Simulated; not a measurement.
A set of 12 reactions (substitution), with CCSD(T)/CBS values in kJ/mol:

| reaction | ΔE |
| --- | --- |
| `[CH3][Sn]([Cl])([Cl])[Cl]` + `FC1N[SiH2]1` → `CN1[SiH2]C1F` + `[Cl][SnH]([Cl])[Cl]` | 75.9 |
| `CC(C)(C)[O][AlH2]` + `C[O][Ge][SH]` → `C[O][Ge][S]C` + `CC(C)[O][AlH2]` | 26.8 |
| `O[CH2][SnH2][Cl]` + H–F → `F[CH2][SnH2][Cl]` + H₂O | 5.1 |
| `NCC(F)F` + HBr → `FC(F)CBr` + NH₃ | -5.5 |
| `C[N]1[CH2][SnH2]1` + `[CH3][Ge]([OH])([OH])[Cl]` → `C[O][Ge]([CH3])([OH])[Cl]` + `[CH2]1[NH][SnH2]1` | 36.9 |
| `OC[SiH](S)Cl` + HCl → `S[SiH](Cl)CCl` + H₂O | -41.2 |
| `CCC(C)CS` + `OB[SiH3]` → `[SiH3]BOCS` + `CCCC` | 48.2 |
| `SCCS` + H–F → `FCS` + CH₃SH | 59.0 |
| `CCCl` + `B[SiH2]O` → `B[SiH2]OCC` + HCl | 24.4 |
| `OC([SiH3])Br` + HCl → `[SiH3]C(Cl)Br` + H₂O | -14.1 |
| `C#[C][GeH]([CH3])[F]` + `CCCCN` → `CCCCNC` + `C#[C][GeH2][F]` | 73.2 |
| `CC(Cl)Cl` + `CCN` → `CCNC` + `ClCCl` | 45.6 |

Calculated with an electronic-structure code (gas phase, PBE0-D4/def2-TZVP geometries, no zero-point term in ΔE). CCSD(T)/CBS is the MP2 limit (def2-TZVPP, def2-QZVPP) plus CCSD(T) − MP2 in def2-TZVPP, frozen cores. This one scheme is used for every species. Functionals use def2-TZVPP. B3LYP here is the variant with VWN-RPA as its local correlation; programs differ in this. Elements past krypton have def2 core potentials. For Br, Ge, Sn outer-core shells are correlated without core-valence functions, which leaves a few kJ/mol of doubt a bond. Scalar relativity is left out up to krypton. One conformer a species, not always the lowest.

Question: Give the mean, mean absolute and largest difference (level minus CCSD(T)/CBS, kJ/mol) for: PBE-D4, r2SCAN-D4, PBE0-D4, B3LYP-D4, ωB97M-V, B2PLYP, PBE, PBE0, B3LYP, HF/def2-TZVPP, SCS-MP2/def2-QZVPP, HF/CBS(def2), MP2/CBS(def2), CCSD/CBS(def2). (Estimate.)

Answer: Computed: 
| level | mean | mean absolute | largest |
| --- | --- | --- | --- |
| PBE-D4 | -3.4 | 6.5 | -15.2 |
| r2SCAN-D4 | -2.5 | 6.3 | -18.3 |
| PBE0-D4 | -2.0 | 5.1 | -10.3 |
| B3LYP-D4 | -4.0 | 7.6 | -18.4 |
| ωB97M-V | -1.5 | 4.9 | -14.5 |
| B2PLYP | -3.2 | 6.4 | -18.7 |
| PBE | -4.5 | 9.1 | -23.7 |
| PBE0 | -2.9 | 7.3 | -17.7 |
| B3LYP | -5.7 | 11.1 | -32.0 |
| HF/def2-TZVPP | -5.5 | 12.4 | -34.5 |
| SCS-MP2/def2-QZVPP | -0.7 | 1.4 | -2.3 |
| HF/CBS(def2) | -5.8 | 12.5 | -34.8 |
| MP2/CBS(def2) | 2.1 | 5.8 | 12.7 |
| CCSD/CBS(def2) | -0.3 | 1.3 | -3.4 |

The largest T1 diagnostic in the set is 0.016, for `[CH2]1[NH][SnH2]1` (customary mark 0.02).

CCSD(T)/CBS is a level of theory with its own doubt, and the functionals carry their triple-zeta basis error, so these figures describe this set and don't rank the functionals.

Wall times of runs on species here (2 to 19 atoms): PBE-D4/def2-TZVPP single point (43 runs), 0.2 to 8 s each on 2 to 4 threads, plus one NVIDIA H100 GPU for 4 of the runs; r2SCAN-D4/def2-TZVPP single point (43 runs), 0.45 to 15 s each on 2 to 4 threads, plus one NVIDIA H100 GPU for 4 of the runs; MP2/def2-QZVPP single point (35 runs), 3.5 to 36 s each on 2 to 4 threads, plus one NVIDIA H100 GPU for 5 of the runs; PBE0-D4/def2-TZVP vibrational analysis (29 runs), 0.8 s to 4.1 min each on 2 to 4 threads. They ran on various AMD EPYC, Arm Neoverse and Intel Xeon processors (where recorded). Some hosts and some GPUs were shared with other jobs. The program was a development build.
